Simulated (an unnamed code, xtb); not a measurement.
One start relaxed at several levels (xtb for GFN2-xTB, else the unnamed code in def2-TZVP; the unnamed code runs restricted): C4H12Si, drawn as CCC[SiH2]C.

```xyz
17

C      0.3402     1.1899    -0.8836
C     -0.3577     0.0259    -0.1784
Si     0.7983    -0.8007     1.0423
C     -0.0899    -2.2124     1.8794
C     -0.5954     1.8682    -1.8796
H      0.6702     1.9409    -0.1325
H      1.2351     0.8172    -1.4284
H     -0.6821    -0.7320    -0.9230
H     -1.2480     0.3935     0.3749
H      1.9761    -1.3173     0.3300
H      1.2244     0.1775     2.0538
H     -0.9790    -1.8229     2.4162
H      0.5943    -2.7022     2.6024
H     -0.4121    -2.9502     1.1162
H     -0.9214     1.1446    -2.6571
H     -0.0645     2.7076    -2.3761
H     -1.4884     2.2723    -1.3567
```
Charge 0, spin multiplicity 1.

Bonds are judged by distance (1.2 times the sum of covalent radii, 1.32 for bridging hydrogen, 1.5 where pieces are held stiffly; atoms across a flat four-ring of two O, N, S or halogen bridges, and doubly bridged s-block atoms, are not joined).

```
level     first stationary point  lowering from it (kcal/mol)  final structure  point group   C–C bonds (Å)  C–Si bonds (Å)   C–H bonds (Å)  lowest mode (cm⁻¹)  rough cost (core-s, shared machine)
--------  ----------------------  ---------------------------  ---------------  -----------  --------------  --------------  --------------  ------------------  -----------------------------------
GFN2-xTB                 minimum                          0.0       same bonds           Cs  1.525 to 1.526  1.898 to 1.903  1.085 to 1.093                  57                                    -
PBE                      minimum                          0.0       same bonds           Cs  1.530 to 1.536  1.885 to 1.891  1.099 to 1.105                  67                                  400
PBE0                     minimum                          0.0       same bonds           Cs               …               …               …                  70                                  800
```

Question: Estimate the withheld PBE0 entries.

Answer: 
- PBE0, C–C bonds (Å): 1.521 to 1.527
- PBE0, C–Si bonds (Å): 1.873 to 1.879
- PBE0, C–H bonds (Å): 1.092 to 1.097

PBE: Another start of this set ends 22.3 kcal/mol lower at this level (C[Si](C)(C)C; Td).
PBE0: Another start of this set ends 22.4 kcal/mol lower at this level (C[Si](C)(C)C; Td).
